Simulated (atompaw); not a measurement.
## Building the PAW (atompaw) potential for rhenium (Re) (PBE, scalar-relativistic).

```json
{
  "Element": "rhenium",
  "Generator": "atompaw 4.2.0.5",
  "Type": "PAW",
  "Functional": "PBE",
  "Relativity": "scalar-relativistic",
  "Frozen core": "[Kr] 4d10 4f14 5s2",
  "Valence charge": "13",
  "Reference configuration": "5p6 5d5 6s2 6p0",
  "Partial waves": "6s (bound): rc 2.70 bohr; 6s channel at 3.45 Ry: rc 2.70 bohr; 5p (bound): rc 2.05 bohr; 6p (bound, empty): rc 2.70 bohr; 5d (bound): rc 2.70 bohr; 5d channel at 0.1 Ry: rc 1.80 bohr",
  "Local potential": "bessel scheme, radius 1.95 bohr",
  "Core correction": "smooth core density matched at 2.40 bohr",
  "Augmentation charge": "besselshape compensation charge, radius 2.50 bohr; PAW radius 2.70 bohr; waves and projectors: custom rrkj gramschmidtortho"
}
```

All-electron outer shells of the reference configuration (PBE, scalar-relativistic, ld1.x):

```tsv
shell	level (eV)	outermost node (bohr)	outermost maximum (bohr)
5s	-85.25	0.52	0.93
5p	-47.01	0.56	1.06
4f	-42.31	–	0.41
6s	-5.94	1.24	2.57
5d	-5.37	0.62	1.41
6p	-1.32	1.48	3.65
```

Calculated quality:

| Item | Value |
| --- | --- |
| Cutoffs needed | 21 Ry and 35 Ry (the cutoffs (Ry, on a coarse ladder) from which the occupation-weighted sum of valence levels, in a spherical-Bessel basis at the reference potential, stays within 10 and 1 mRy of its value at 400 Ry) |
| Ghost test | no extra level below or beside the all-electron valence levels (s, p, d, f tested) (spherical-Bessel basis up to 400 Ry, 20 bohr box) |
| Lowest eigenvalue of the overlap operator | 0.01 (d channel) |
| Overlap eigenvalues printed by atompaw (projector basis) | 0.000149, 0.711, 0.836, 4.33, 7.17, 75.5 |
| Share of each valence orbital outside the PAW sphere | 6s 58 %, 5p 0 %, 6p 88 %, 5d 16 % |

Generation and tests took about 17 s on one core of a shared server CPU.
